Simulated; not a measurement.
```yaml
crystal:
  periodic: [false, false, false]
  atoms:
    - {symbol: C, position_ang: [-2.974829, -0.419242, -0.780962]}
    - {symbol: Si, position_ang: [0.133406, 0.175281, -0.159997]}
    - {symbol: C, position_ang: [1.777135, -2.412293, 0.841392]}
    - {symbol: C, position_ang: [1.194768, 3.091280, 0.314142]}
    - {symbol: O, position_ang: [1.501440, 1.956734, -1.978402]}
    - {symbol: H, position_ang: [-3.866303, -1.075114, 0.764045]}
    - {symbol: H, position_ang: [-3.145865, -1.731748, -2.145916]}
    - {symbol: H, position_ang: [-3.850467, 1.161075, -1.359295]}
    - {symbol: H, position_ang: [1.023788, -3.125392, 2.433842]}
    - {symbol: H, position_ang: [3.587850, -1.958728, 1.179336]}
    - {symbol: H, position_ang: [1.739368, -3.781293, -0.477480]}
    - {symbol: H, position_ang: [2.845039, 3.447165, 1.171006]}
    - {symbol: H, position_ang: [0.069959, 4.611429, 0.223670]}
basis:
  gaussian: {orbitals: def2-SVP}
total_charge: 1
magnetization: {spin_polarized: true, initial_magnetization: 1}
hamiltonian: {xc: {name: rPW86-PBE}}
output: {forces: true}
```

```sh
$ dft run in.yaml --threads 4 --pin off --events-out ev --progress --plain --max-ram 10444MiB
```

Shortened log:

```
Functional definition: rPW86-PBE
1277 factors; their error is unknown
mean field evaluation 1: about -13085.7020 eV, gradient 8.4e1 eV
mean field evaluation 2: about -12618.9593 eV, gradient 1.2e2 eV
mean field evaluation 4: about -12720.2569 eV, gradient 1.7e2 eV
mean field evaluation 8: about -13133.2081 eV, gradient 1.4e1 eV
mean field evaluation 16: about -13134.7387 eV, gradient 3.5e-1 eV
mean field evaluation 96: about -13132.6849 eV, gradient 7.7e0 eV
mean field evaluation 128: about -13133.9956 eV, gradient 2.3e0 eV
mean field evaluation 160: about -13133.6063 eV, gradient 2.6e0 eV
mean field evaluation 192: about -13134.6658 eV, gradient 1.8e0 eV
mean field -13134.75457746 eV, -482.6933276653 hartree, gradient 4.3e-6 eV, S^2 2.012435; 12 other end points of the search recorded, 0 dependent functions left out
reference -13134.75475015 eV, -482.6933340115 hartree; 24, 23 occupied and 90, 91 virtual orbitals, 1277 factors
Total energy: -13134.75475015 eV, -482.6933340115 hartree
Atom 0 at    -2.974829    -0.419242    -0.780962 Å, force    -3.069322    -0.616508    -0.693978 eV/Å
Atom 1 at     0.133406     0.175281    -0.159997 Å, force     0.559110     1.241155    -0.515273 eV/Å
Atom 2 at     1.777135    -2.412293     0.841392 Å, force     1.756228    -2.688618     0.990673 eV/Å
Atom 3 at     1.194768     3.091280     0.314142 Å, force     0.463138     1.255635     0.453483 eV/Å
Atom 4 at     1.501440     1.956734    -1.978402 Å, force    -0.696488    -0.277587     1.774069 eV/Å
Atom 5 at    -3.866303    -1.075114     0.764045 Å, force     1.741929     1.209881    -2.734684 eV/Å
Atom 6 at    -3.145865    -1.731748    -2.145916 Å, force     0.435416     2.396536     2.481945 eV/Å
Atom 7 at    -3.850467     1.161075    -1.359295 Å, force     1.702106    -2.809141     1.063595 eV/Å
Atom 8 at     1.023788    -3.125392     2.433842 Å, force     1.267280     1.421545    -2.899219 eV/Å
Atom 9 at     3.587850    -1.958728     1.179336 Å, force    -3.334973    -0.696333    -0.649783 eV/Å
Atom 10 at     1.739368    -3.781293    -0.477480 Å, force    -0.012514     2.584510     2.305888 eV/Å
Atom 11 at     2.845039     3.447165     1.171006 Å, force    -2.810243    -0.516146    -1.631540 eV/Å
Atom 12 at     0.069959     4.611429     0.223670 Å, force     1.998333    -2.504929     0.054822 eV/Å
Dipole moment:    -0.300192    -0.435210     0.573383 e Å
```

(1) Something in this input is off. What?

Answers

(1) The coordinates are in bohr but typed as ångström. The calculation finished and met its thresholds. The result belongs to that input, not to the molecule as meant.
